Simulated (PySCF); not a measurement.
How do the members of this family differ from one of them?

PySCF, CAM-B3LYP/def2-SVPD, density fitting, gas phase; each molecule at its own GFN2-xTB geometry, one conformer. Singlet excitations by full TDDFT with frozen cores and triplets by Tamm–Dancoff TDDFT. 

Torsions of the conformers computed, which needn't be the lowest (atom-mapped SMILES):
- `[CH2:1]=[CH:2]/[CH:3]=[CH:4]\[C:5]#[N:6]`: C1–C2–C3–C4 180°
- `[CH2:1]=[CH:2]/[CH:3]=[CH:4]\[CH2:5][CH:6]=[CH2:7]`: C1–C2–C3–C4 -178°, C3–C4–C5–C6 -113°, C4–C5–C6–C7 -116°
- `[CH2:1]=[CH:2]/[CH:3]=[CH:4]\[CH2:5][O:6][CH3:7]`: C1–C2–C3–C4 -179°, C3–C4–C5–O6 -179°, C4–C5–O6–C7 -179°
- `[CH2:1]=[CH:2]/[CH:3]=[CH:4]\[C:5]([F:6])=[C:7]([F:8])[F:9]`: C1–C2–C3–C4 180°, C3–C4–C5–F6 0°
- `[CH2:1]=[CH:2]/[CH:3]=[CH:4]\[CH2:5][OH:6]`: C1–C2–C3–C4 179°, C3–C4–C5–O6 176°, H–O6–C5–C4 -57°
- `[H]/[N:6]=[CH:5]/[CH:4]=[CH:3]\[CH:2]=[CH2:1]`: C1–C2–C3–C4 180°, C3–C4–C5–N6 180°
- `[CH2:1]=[CH:2]/[CH:3]=[CH:4]\[S@@:5]([CH3:6])=[O:7]`: C1–C2–C3–C4 -176°, C3–C4–S5–C6 89°
- `[CH2:1]=[CH:2]/[CH:3]=[CH:4]\[CH2:5][CH3:6]`: C1–C2–C3–C4 179°, C3–C4–C5–C6 -119°
- `[CH2:1]=[CH:2]/[CH:3]=[CH:4]\[CH2:5][F:6]`: C1–C2–C3–C4 180°, C3–C4–C5–F6 -179°
- `[CH2:1]=[CH:2]/[CH:3]=[CH:4]\[CH2:5][C:6]([F:7])([F:8])[F:9]`: C1–C2–C3–C4 178°, C3–C4–C5–C6 118°, C4–C5–C6–F7 180°
- `[CH2:1]=[CH:2]/[CH:3]=[CH:4]\[N:5]([SiH3:6])[SiH3:7]`: C1–C2–C3–C4 175°, C3–C4–N5–Si6 143°

Reference: `C=C/C=C\C#N`, with HOMO energy -8.67 eV, LUMO energy -1.09 eV, lowest singlet excitation 5.27 eV, lowest triplet excitation 2.84 eV, mean polarisability 70.4 au and dipole moment 4.34 D.

Changes against it:

```csv
molecule,Δ HOMO energy (eV),Δ LUMO energy (eV),Δ lowest singlet excitation (eV),Δ lowest triplet excitation (eV),Δ mean polarisability (au),Δ dipole moment (D)
C=C/C=C\COC,+0.82,+1.29,+0.36,+0.28,+14.6,-3.01
[H]/N=C/C=C\C=C,+0.60,+0.40,-0.74,-0.10,+9.4,-1.99
C=C/C=C\[S@@](C)=O,+0.65,+0.61,-0.56,+0.29,+21.5,+0.17
C=C/C=C\CC,+0.93,+1.50,+0.51,+0.37,+9.6,-3.80
C=C/C=C\CF,+0.54,+1.04,+0.42,+0.28,-3.4,-2.42
C=C/C=C\CC(F)(F)F,+0.36,+1.00,+0.59,+0.37,+10.2,-1.75
C=C/C=C\N([SiH3])[SiH3],+1.50,+1.39,-0.34,+0.11,+45.5,-3.60
```

Rows whose labels were lost:

```tsv
row	Δ HOMO energy (eV)	Δ LUMO energy (eV)	Δ lowest singlet excitation (eV)	Δ lowest triplet excitation (eV)	Δ mean polarisability (au)	Δ dipole moment (D)
P	+0.69	+1.13	+0.35	+0.26	+1.4	-2.73
Q	+0.84	+1.30	+0.38	+0.35	+22.8	-4.17
R	+0.96	+0.40	-0.32	-0.31	+20.0	-2.54
```

Which row belongs to which of `C=C/C=C\CC=C`, `C=C/C=C\C(F)=C(F)F` and `C=C/C=C\CO`?

P = `C=C/C=C\CO`, Q = `C=C/C=C\CC=C` and R = `C=C/C=C\C(F)=C(F)F`. P and Q are told apart most clearly by the mean polarisability (+1.4 against +22.8 au); P and R are told apart most clearly by the mean polarisability (+1.4 against +20.0 au); Q and R are told apart most clearly by the dipole moment (-4.17 against -2.54 D); P comes close to the labelled row of `C=C/C=C\CF` in every column; Q lies nearest to the labelled row of `C=C/C=C\COC`.

Which row has the smallest HOMO–LUMO gap and which the largest, and does the HOMO or the LUMO shift more there?

Smallest, counted from the reference: R, -0.56 eV (HOMO +0.96, LUMO +0.40), the larger shift being that of the HOMO. Largest: `C=C/C=C\CC(F)(F)F`, +0.64 eV (HOMO +0.36, LUMO +1.00), the larger shift being that of the LUMO.

Fit a straight line for the change of the LUMO energy against that of the dipole moment over the labelled rows, and test it on P, Q and R.

Over the 7 labelled rows the slope is -0.238 eV/D, the intercept +0.47 eV, r = -0.79 and the standard error 0.27 eV. P: predicted +1.13, computed +1.13 eV; Q: predicted +1.47, computed +1.30 eV; R: predicted +1.08, computed +0.40 eV. The mean miss is 0.28 eV, against 0.33 eV for guessing the labelled rows' mean: the line helps only a little.

Cost: 11 timed runs behind this (TDDFT CAM-B3LYP/def2-SVPD; inputs of 11 to 18 atoms) took 17 to 81 s of wall time each (median 38 s), on one thread (processor not recorded).
